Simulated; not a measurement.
Results at the PBE0-D4/def2-TZVP geometry: LUMO energy (B3LYP/def2-TZVPP) -1.40 eV; HOMO–LUMO gap (PBE0/def2-TZVPP) 7.11 eV; size of the dipole moment (B3LYP/def2-TZVPP) 2.61 D.

**Question.** Which molecule gave them?
A. `C[SiH2][AlH][O][SiH3]`
B. `[ZnH][O][GeH3]`
C. `C/N=C\[SiH2]S`
D. `FC1C=N1`

**Answer.** D. The others give `[ZnH][O][GeH3]`: -0.77, 7.48, 0.89; `C/N=C\[SiH2]S`: -1.56, 5.51, 0.34; `C[SiH2][AlH][O][SiH3]`: -1.65, 5.79, 0.73.

B3LYP here is the variant with VWN-RPA as its local correlation; programs differ in this.

Wall times of runs on species here: PBE0-D4/def2-TZVP vibrational analysis (2 runs), 44 to 86 s each. They ran on 2 threads of Arm Neoverse V1 or Intel Xeon Platinum 8488C. Shared hosts; development build.
